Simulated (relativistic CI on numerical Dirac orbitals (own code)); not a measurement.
Level scheme of No XV

Calculated at this level of theory: Dirac-Coulomb-Breit CI, KLI orbitals optimised for each configuration, a model potential for QED, unscaled Slater integrals (own radial code, finite nucleus).

CI space (outside the closed core [Xe] 4f14 5d10): 5f7 6s2 6p, 5f9 6s, 5f7 6s2 7s. The list is cut by size and lacks configurations that can hold low levels.

| No. | Configuration | Term | J | E (cm⁻¹) | % | Next component (%) | Landé g | jj configuration (%) |
| --- | --- | --- | --- | --- | --- | --- | --- | --- |
| 1 | 5f7 6s2 6p | 9P | 3 | 0.0 | 56 | 24 7P | 2.059 | 5f5/2^4 5f7/2^3 6p1/2 (34) |
| 2 | 5f7 6s2 6p | 7P | 4 | 12913.1 | 36 | 27 9P | 1.699 | 5f5/2^5 5f7/2^2 6p1/2 (34) |
| 3 | 5f7 6s2 6p | 3D | 3 | 31400.0 | 12 | 11 5P | 1.361 | 5f7/2 6p1/2 (72) |
| 4 | 5f7 6s2 6p | 5I | 4 | 37371.4 | 16 | 13 3H | 1.005 | 5f7/2 6p1/2 (59) |
| 5 | 5f7 6s2 6p | 7D | 2 | 41650.8 | 34 | 19 7F | 1.651 | 5f5/2^5 5f7/2^2 6p1/2 (54) |
| 6 | 5f7 6s2 6p | 5H | 3 | 42868.2 | 15 | 12 7F | 1.128 | 5f5/2^5 5f7/2^2 6p1/2 (72) |
| 7 | 5f7 6s2 6p | 7D | 1 | 44504.9 | 50 | 22 5P | 2.427 | 5f5/2^4 5f7/2^3 6p1/2 (44) |
| 8 | 5f7 6s2 6p | 5H | 4 | 45592.0 | 14 | 13 7K | 1.058 | 5f5/2^5 5f7/2^2 6p1/2 (48) |
| 9 | 5f7 6s2 6p | 7K | 5 | 46564.7 | 27 | 17 5I | 0.961 | 5f5/2^5 5f7/2^2 6p1/2 (62) |
| 10 | 5f7 6s2 6p | 5P | 3 | 48675.7 | 16 | 14 5H | 1.232 | 5f5/2^5 5f7/2^2 6p1/2 (60) |
| 11 | 5f7 6s2 6p | 7K | 6 | 50241.6 | 26 | 21 7I | 1.071 | 5f5/2^4 5f7/2^3 6p1/2 (42) |
| 12 | 5f7 6s2 6p | 7F | 4 | 50260.8 | 12 | 12 5F | 1.212 | 5f5/2^5 5f7/2^2 6p1/2 (76) |
| 13 | 5f7 6s2 6p | 7I | 8 | 51754.1 | 21 | 20 5K | 1.217 | 5f5/2^5 5f7/2^2 6p1/2 (42) |
| 14 | 5f7 6s2 6p | 7I | 7 | 52251.4 | 25 | 20 7K | 1.153 | 5f5/2^4 5f7/2^3 6p1/2 (46) |
| 15 | 5f7 6s2 6p | 5K | 9 | 53345.6 | 35 | 19 3L | 1.173 | 5f5/2^5 5f7/2^2 6p1/2 (63) |
| 16 | 5f7 6s2 6p | 5F | 5 | 56909.2 | 17 | 14 5H | 1.245 | 5f5/2^4 5f7/2^3 6p1/2 (49) |
| 17 | 5f7 6s2 6p | 5D | 3 | 59785.1 | 17 | 14 7D | 1.381 | 5f5/2^5 5f7/2^2 6p1/2 (49) |
| 18 | 5f7 6s2 6p | 5P | 2 | 59929.0 | 17 | 15 5D | 1.558 | 5f5/2^5 5f7/2^2 6p1/2 (49) |
| 19 | 5f7 6s2 6p | 5H | 4 | 60211.6 | 20 | 12 7I | 1.186 | 5f5/2^4 5f7/2^3 6p1/2 (55) |
| 20 | 5f7 6s2 6p | 5I | 5 | 60401.6 | 12 | 12 5H | 1.134 | 5f5/2^5 5f7/2^2 6p1/2 (60) |
| 21 | 5f7 6s2 6p | 5H | 3 | 62010.9 | 17 | 13 5G | 0.977 | 5f5/2^4 5f7/2^3 6p1/2 (48) |
| 22 | 5f7 6s2 6p | 7F | 0 | 62547.2 | 73 | 24 5D |  | 5f5/2^4 5f7/2^3 6p1/2 (55) |
| 23 | 5f7 6s2 6p | 5D | 4 | 63300.0 | 16 | 12 5F | 1.242 | 5f5/2^5 5f7/2^2 6p1/2 (48) |
| 24 | 5f7 6s2 6p | 7F | 1 | 64249.8 | 49 | 17 5D | 1.575 | 5f5/2^4 5f7/2^3 6p1/2 (54) |
| 25 | 5f7 6s2 6p | 5I | 6 | 64250.2 | 17 | 16 5H | 1.143 | 5f5/2^5 5f7/2^2 6p1/2 (50) |
| 26 | 5f7 6s2 6p | 7G | 2 | 64369.4 | 16 | 14 7D | 1.089 | 5f5/2^4 5f7/2^3 6p1/2 (52) |
| 27 | 5f7 6s2 6p | 5I | 8 | 64372.7 | 22 | 16 5K | 1.158 | 5f5/2^5 5f7/2^2 6p1/2 (52) |
| 28 | 5f7 6s2 6p | 5I | 7 | 64785.2 | 20 | 17 7H | 1.163 | 5f5/2^5 5f7/2^2 6p1/2 (55) |
| 29 | 5f7 6s2 6p | 5F | 2 | 65608.9 | 18 | 16 7F | 1.242 | 5f5/2^4 5f7/2^3 6p1/2 (41) |
| 30 | 5f7 6s2 6p | 7F | 4 | 66361.8 | 12 | 11 5F | 1.116 | 5f5/2^4 5f7/2^3 6p1/2 (56) |
| 31 | 5f7 6s2 6p | 5H | 6 | 67902.7 | 18 | 15 7H | 1.224 | 5f5/2^5 5f7/2^2 6p1/2 (49) |
| 32 | 5f7 6s2 6p | 5F | 5 | 69083.4 | 13 | 11 5H | 1.167 | 5f5/2^4 5f7/2^3 6p1/2 (45) |
| 33 | 5f7 6s2 6p | 7I | 3 | 70853.7 | 16 | 14 5H | 1.061 | 5f5/2^4 5f7/2^3 6p1/2 (54) |
| 34 | 5f7 6s2 6p | 3N | 9 | 71041.4 | 23 | 23 5O | 0.984 | 5f5/2^4 5f7/2^3 6p1/2 (64) |
| 35 | 5f7 6s2 6p | 5F | 5 | 71140.1 | 23 | 15 7D | 1.275 | 5f5/2^5 5f7/2^2 6p1/2 (46) |
| 36 | 5f7 6s2 6p | 5F | 1 | 71849.7 | 42 | 33 7G | 0.101 | 5f5/2^4 5f7/2^3 6p1/2 (48) |
| 37 | 5f7 6s2 6p | 3H | 6 | 71975.2 | 15 | 14 3I | 1.062 | 5f5/2^5 5f7/2^2 6p1/2 (58) |
| 38 | 5f7 6s2 6p | 5G | 2 | 72437.2 | 20 | 14 7H | 0.966 | 5f5/2^4 5f7/2^3 6p1/2 (67) |
| 39 | 5f7 6s2 6p | 5P | 3 | 72526.5 | 16 | 11 3D | 1.367 | 5f5/2^4 5f7/2^3 6p1/2 (49) |
| 40 | 5f7 6s2 6p | 5G | 4 | 73343.2 | 14 | 14 5H | 1.166 | 5f5/2^5 5f7/2^2 6p1/2 (54) |
| 41 | 5f7 6s2 6p | 3M | 8 | 73447.8 | 18 | 17 7H | 1.073 | 5f5/2^4 5f7/2^3 6p1/2 (44) |
| 42 | 5f7 6s2 6p | 5H | 7 | 75332.7 | 11 | 10 5K | 1.077 | 5f5/2^5 5f7/2^2 6p1/2 (48) |
| 43 | 5f7 6s2 6p | 5I | 7 | 75992.3 | 17 | 14 7H | 1.126 | 5f5/2^4 5f7/2^3 6p1/2 (49) |
| 44 | 5f7 6s2 6p | 5G | 5 | 77084.6 | 15 | 14 5H | 1.139 | 5f5/2^4 5f7/2^3 6p1/2 (69) |
| 45 | 5f7 6s2 6p | 3H | 4 | 77102.7 | 15 | 12 3G | 1.035 | 5f5/2^4 5f7/2^3 6p1/2 (38) |
| 46 | 5f7 6s2 6p | 5P | 1 | 77838.1 | 24 | 22 7D | 1.803 | 5f5/2^4 5f7/2^3 6p1/2 (35) |
| 47 | 5f7 6s2 6p | 5F | 3 | 79174.7 | 14 | 13 5H | 1.143 | 5f5/2^4 5f7/2^3 6p1/2 (49) |
| 48 | 5f7 6s2 6p | 5P | 2 | 79332.4 | 21 | 14 5D | 1.595 | 5f5/2^4 5f7/2^3 6p1/2 (38) |
| 49 | 5f7 6s2 6p | 7H | 4 | 79404.3 | 18 | 11 5H | 1.094 | 5f5/2^4 5f7/2^3 6p1/2 (60) |
| 50 | 5f7 6s2 6p | 7F | 6 | 79767.9 | 26 | 24 5G | 1.251 | 5f5/2^4 5f7/2^3 6p1/2 (60) |
| 51 | 5f7 6s2 6p | 5O | 10 | 80036.8 | 26 | 19 5N | 1.014 | 5f5/2^4 5f7/2^3 6p1/2 (90) |
| 52 | 5f7 6s2 6p | 5F | 5 | 80650.1 | 15 | 13 5H | 1.141 | 5f5/2^5 5f7/2^2 6p1/2 (41) |
| 53 | 5f7 6s2 6p | 5G | 6 | 80797.9 | 21 | 13 5H | 1.176 | 5f5/2^4 5f7/2^3 6p1/2 (50) |
| 54 | 5f7 6s2 6p | 3G | 3 | 81160.3 | 20 | 17 5H | 0.891 | 5f5/2^4 5f7/2^3 6p1/2 (53) |
| 55 | 5f7 6s2 6p | 5G | 3 | 81700.9 | 12 | 11 3G | 1.111 | 5f5/2^4 5f7/2^3 6p1/2 (49) |
| 56 | 5f7 6s2 6p | 3I | 7 | 82272.0 | 19 | 16 5M | 1.046 | 5f5/2^4 5f7/2^3 6p1/2 (71) |
| 57 | 5f7 6s2 6p | 3I | 5 | 82568.8 | 15 | 13 5H | 1.058 | 5f5/2^4 5f7/2^3 6p1/2 (47) |
| 58 | 5f7 6s2 6p | 3O | 12 | 82838.3 | 35 | 17 5N | 1.061 | 5f5/2^4 5f7/2^3 6p1/2 (91) |
| 59 | 5f7 6s2 6p | 5N | 11 | 83109.7 | 23 | 23 3O | 1.056 | 5f5/2^4 5f7/2^3 6p1/2 (80) |
| 60 | 5f7 6s2 6p | 5M | 8 | 83243.0 | 28 | 16 5L | 0.987 | 5f5/2^4 5f7/2^3 6p1/2 (64) |
| 61 | 5f7 6s2 6p | 5D | 4 | 83347.3 | 11 | 10 5H | 1.169 | 5f5/2^3 5f7/2^4 6p1/2 (37) |
| 62 | 5f7 6s2 6p | 7G | 2 | 83364.6 | 29 | 18 5G | 0.770 | 5f5/2^4 5f7/2^3 6p1/2 (56) |
| 63 | 5f7 6s2 6p | 5F | 1 | 84442.8 | 25 | 13 5P | 1.053 | 5f5/2^4 5f7/2^3 6p1/2 (40) |
| 64 | 5f7 6s2 6p | 5I | 5 | 85053.7 | 21 | 15 5H | 1.005 | 5f5/2^4 5f7/2^3 6p1/2 (65) |
| 65 | 5f7 6s2 6p | 3G | 3 | 85875.5 | 15 | 14 5G | 0.967 | 5f5/2^4 5f7/2^3 6p1/2 (51) |
| 66 | 5f7 6s2 6p | 5L | 6 | 85972.2 | 17 | 14 5G | 1.064 | 5f5/2^4 5f7/2^3 6p1/2 (68) |
| 67 | 5f7 6s2 6p | 3M | 9 | 86781.6 | 22 | 18 5N | 1.046 | 5f5/2^4 5f7/2^3 6p1/2 (50) |
| 68 | 5f7 6s2 6p | 5F | 2 | 87009.3 | 27 | 15 5G | 0.943 | 5f5/2^3 5f7/2^4 6p1/2 (42) |
| 69 | 5f7 6s2 6p | 5H | 4 | 87228.9 | 14 | 11 7D | 1.172 | 5f5/2^4 5f7/2^3 6p1/2 (51) |
| 70 | 5f7 6s2 6p | 5I | 8 | 87509.7 | 17 | 17 3K | 1.088 | 5f5/2^4 5f7/2^3 6p1/2 (52) |

Energies count from the lowest computed level. Filled j subshells are mostly left out of the jj labels.

The mean weight of the leading LS term, summed over parents, in these 70 levels is 22 %, and that of the leading jj configuration (from the same eigenvectors) 54 %, so jj coupling describes them better and the LS labels are nominal.

At this charge energies of transitions that change n are usually good to better than 1 %, and those within a shell (Δn = 0) to a few per cent. Terms inside the open d or f shell come out 10 to 20 % too wide with unscaled integrals. Levels and lines within the n = 5 or 6 shells can be off by up to 10 % or somewhat more, and those that change n by about 2 %, since core polarisation is missing.

LS names give the leading component of a level, which can be under half, so a name can repeat, a term be missing and a line seem to break the LS rules.

The run behind this took 1.8 s on one thread (processor not recorded).
